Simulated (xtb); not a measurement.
C5H16N3Si (SMILES C[N][SiH](N(C)C)N(C)C), doublet, at a GFN2-xTB geometry; xtb with GFN2-xTB.

The xtb input:
```
$ xtb mol.xyz --gfn 2 --uhf 1 --ohess --json

# file mol.xyz
25

C     -0.58603532     2.84199175    -0.30860513
N     -0.77325389     1.45884864    -0.49758314
Si    -0.31609404     0.18977654     0.48854006
N     -0.99614097    -1.21302385    -0.25631308
C     -2.27601054    -1.13612976    -0.89264503
C     -0.69106025    -2.51509937     0.25636449
N      1.42787167    -0.04160229     0.38868197
C      2.03486924    -0.60846799    -0.77782973
C      2.26430076     0.89217977     1.06958990
H     -1.03280564     3.22133306     0.61865679
H     -1.00804880     3.37977101    -1.16277992
H      0.48553630     3.08491704    -0.26505166
H     -0.50377803     0.17048094     1.95346205
H     -3.09516787    -1.31053872    -0.18244848
H     -2.34861457    -1.88699442    -1.68515268
H     -2.38761198    -0.14248525    -1.31535587
H     -1.43316647    -2.84431024     0.99642341
H      0.28743743    -2.50214945     0.72777611
H     -0.68498878    -3.24950187    -0.55665588
H      2.86037887    -1.26862737    -0.48826881
H      1.29058861    -1.18251521    -1.32089627
H      2.44030214     0.16610693    -1.43958838
H      1.77538119     1.22025957     1.98306097
H      2.46947953     1.77831940     0.45142311
H      3.22467401     0.43265941     1.32108733
```

Task: What does xtb print? Leave out banner, timings and long lists.

Result: 
```
   ID    Z sym.   atoms
    1    6 C      1, 5, 6, 8, 9
    2    7 N      2, 4, 7
    3   14 Si     3
    4    1 H      10-25

           -------------------------------------------------
          |                Calculation Setup                |
           -------------------------------------------------

           -------------------------------------------------
          |                 G F N 2 - x T B                 |
           -------------------------------------------------

          ...................................................
          :                      SETUP                      :
          :.................................................:
          :  # basis functions                  58          :
          :  # atomic orbitals                  57          :
          :  # shells                           35          :
          :  # electrons                        55          :
          :  max. iterations                   250          :
          :  Hamiltonian                  GFN2-xTB          :
          :  restarted?                      false          :
          :  GBSA solvation                  false          :
          :  PC potential                    false          :
          :  electronic temp.          300.0000000     K    :
          :  accuracy                    1.0000000          :
          :  -> integral cutoff          0.2500000E+02      :
          :  -> integral neglect         0.1000000E-07      :
          :  -> SCF convergence          0.1000000E-05 Eh   :
          :  -> wf. convergence          0.1000000E-03 e    :
          :  Broyden damping             0.4000000          :
          :  net charge                          0          :
          :  unpaired electrons                  1          :
          ...................................................

 iter      E             dE          RMSdq      gap      omega  full diag
   1    -29.6578811 -0.296579E+02  0.533E+00    5.87       0.0  T
   2    -29.6966578 -0.387768E-01  0.432E+00    5.46       1.0  T
   3    -29.5631094  0.133548E+00  0.324E+00    5.58       1.0  T
   4    -29.6813625 -0.118253E+00  0.209E+00    5.38       1.0  T
   5    -29.6735461  0.781640E-02  0.141E+00    5.79       1.0  T
   6    -29.7087599 -0.352138E-01  0.102E+00    5.61       1.0  T
   7    -29.7218210 -0.130611E-01  0.595E-01    5.75       1.0  T
   8    -29.7247055 -0.288449E-02  0.259E-01    5.87       1.0  T
   9    -29.7251391 -0.433582E-03  0.199E-01    5.84       1.0  T
  10    -29.7259367 -0.797652E-03  0.952E-02    5.87       1.0  T
  11    -29.7260155 -0.787498E-04  0.670E-02    5.85       1.0  T
  12    -29.7261063 -0.908617E-04  0.208E-02    5.85       1.0  T
  13    -29.7261104 -0.410275E-05  0.586E-03    5.85       3.4  T
  14    -29.7261092  0.124693E-05  0.929E-03    5.85       2.2  T
  15    -29.7261108 -0.164421E-05  0.166E-03    5.85      12.1  T
  16    -29.7261108  0.149448E-07  0.162E-03    5.85      12.4  T
  17    -29.7261109 -0.513461E-07  0.664E-04    5.85      30.1  T
  18    -29.7261109 -0.889348E-08  0.378E-04    5.85      52.9  T

   *** convergence criteria satisfied after 18 iterations ***

         :::::::::::::::::::::::::::::::::::::::::::::::::::::
         ::                     SUMMARY                     ::
         :::::::::::::::::::::::::::::::::::::::::::::::::::::
         :: total energy             -29.352142981723 Eh    ::
         :: gradient norm              0.000154234012 Eh/a0 ::
         :: HOMO-LUMO gap              5.846253671911 eV    ::
         ::.................................................::
         :: SCC energy               -29.725917034215 Eh    ::
         :: -> isotropic ES            0.037866404116 Eh    ::
         :: -> anisotropic ES          0.011908391548 Eh    ::
         :: -> anisotropic XC          0.007563889762 Eh    ::
         :: -> dispersion             -0.019697484514 Eh    ::
[...]
 * total energy  :   -29.3521430 Eh     change       -0.3614993E-08 Eh
   *** GEOMETRY OPTIMIZATION CONVERGED AFTER 1 ITERATIONS ***
         :: total energy             -29.352142985355 Eh    ::
[...]
          :.................................................:
          :  # frequencies                          69      :
          :  # imaginary freq.                       0      :
          :  linear?                             false      :
          :  only rotor calc.                    false      :
          :  symmetry                               c1      :
          :  rotational number                       1      :
          :  scaling factor                  1.0000000      :
          :  rotor cutoff                   50.0000000 cm⁻¹ :
          :  imag. cutoff                  -20.0000000 cm⁻¹ :
          :.................................................:

    mode    ω/cm⁻¹     T·S(HO)/kcal·mol⁻¹    T·S(FR)/kcal·mol⁻¹   T·S(vib)
   ------------------------------------------------------------------------
       1     48.64    -1.45262 ( 47.24%)    -1.06452 ( 52.76%)    -1.24784
       2     69.66    -1.24115 ( 79.03%)    -0.95814 ( 20.97%)    -1.18180
       3     78.17    -1.17357 ( 85.66%)    -0.92401 ( 14.34%)    -1.13780
       4     94.53    -1.06261 ( 92.74%)    -0.86775 (  7.26%)    -1.04847
       5    108.62    -0.98193 ( 95.70%)    -0.82662 (  4.30%)    -0.97526
       6    121.11    -0.91909 ( 97.18%)    -0.79439 (  2.82%)    -0.91557
       7    159.82    -0.76085 ( 99.05%)    -0.71224 (  0.95%)    -0.76039
       8    170.81    -0.72348 ( 99.27%)    -0.69255 (  0.73%)    -0.72325
       9    190.20    -0.66364 ( 99.52%)    -0.66069 (  0.48%)    -0.66362
      10    198.03    -0.64141 ( 99.60%)    -0.64875 (  0.40%)    -0.64144
      11    219.08    -0.58637 ( 99.73%)    -0.61883 (  0.27%)    -0.58646
      12    253.25    -0.50918 ( 99.85%)    -0.57589 (  0.15%)    -0.50929
      13    279.75    -0.45772 ( 99.90%)    -0.54642 (  0.10%)    -0.45781
      14    287.58    -0.44369 ( 99.91%)    -0.53824 (  0.09%)    -0.44377
      15    293.47    -0.43347 ( 99.92%)    -0.53224 (  0.08%)    -0.43355
   ------------------------------------------------------------------------

   temp. (K)  partition function   enthalpy   heat capacity  entropy
                                   cal/mol     cal/K/mol   cal/K/mol   J/K/mol
 298.15  VIB  0.841E+05             7081.798     40.799     45.201
         ROT  0.711E+06              888.752      2.981     29.757
         INT  0.598E+11             7970.551     43.780     74.958
         TR   0.171E+28             1481.254      4.968     40.833
         TOT                        9451.8045    48.7478   115.7913   484.4706

       T/K    H(0)-H(T)+PV         H(T)/Eh          T*S/Eh         G(T)/Eh
   ------------------------------------------------------------------------
    298.15    0.150624E-01    0.225174E+00    0.550162E-01    0.170158E+00
   ------------------------------------------------------------------------

         :::::::::::::::::::::::::::::::::::::::::::::::::::::
         ::                  THERMODYNAMIC                  ::
         :::::::::::::::::::::::::::::::::::::::::::::::::::::
         :: total free energy         -29.181984863778 Eh   ::
         ::.................................................::
         :: total energy              -29.352142985342 Eh   ::
         :: zero point energy           0.210111872315 Eh   ::
         :: G(RRHO) w/o ZPVE           -0.039953750751 Eh   ::
         :: G(RRHO) contrib.            0.170158121564 Eh   ::
         :::::::::::::::::::::::::::::::::::::::::::::::::::::

optimized geometry written to: xtbopt.xyz

           -------------------------------------------------
          | TOTAL ENERGY              -29.352142985342 Eh   |
          | TOTAL ENTHALPY            -29.126968703825 Eh   |
          | TOTAL FREE ENERGY         -29.181984863778 Eh   |
          | GRADIENT NORM               0.000154964523 Eh/α |
          | HOMO-LUMO GAP               5.846276280082 eV   |
           -------------------------------------------------

normal termination of xtb
```
